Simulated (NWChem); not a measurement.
```json
[
 {"": "A", "SMILES": "C=CCCCl", "formula": "C4H7Cl", "geometry optimised at": "PBE0/def2-SVP"},
 {"": "B", "SMILES": "O1[SiH2][SiH2][SiH2]1", "formula": "Si3H6O", "geometry optimised at": "PBE0/def2-SVP"},
 {"": "C", "SMILES": "CC(C)N", "formula": "C3H9N", "geometry optimised at": "PBE0/def2-SVP"},
 {"": "D", "SMILES": "O=C1C[Si@@H](F)O1", "formula": "C2H3FO2Si", "geometry optimised at": "PBE0/def2-SVP"}
]
```

Task: Rank by solvation free energy in water, lowest first, as NWChem gives it at M05-2X/def2-SVP with SMD on gas-phase geometries. Flexible species stand in one conformer each, which need not be the lowest.

Result: D (-6.2 kcal/mol), C (-2.6 kcal/mol), A (-0.8 kcal/mol), B (0.7 kcal/mol)
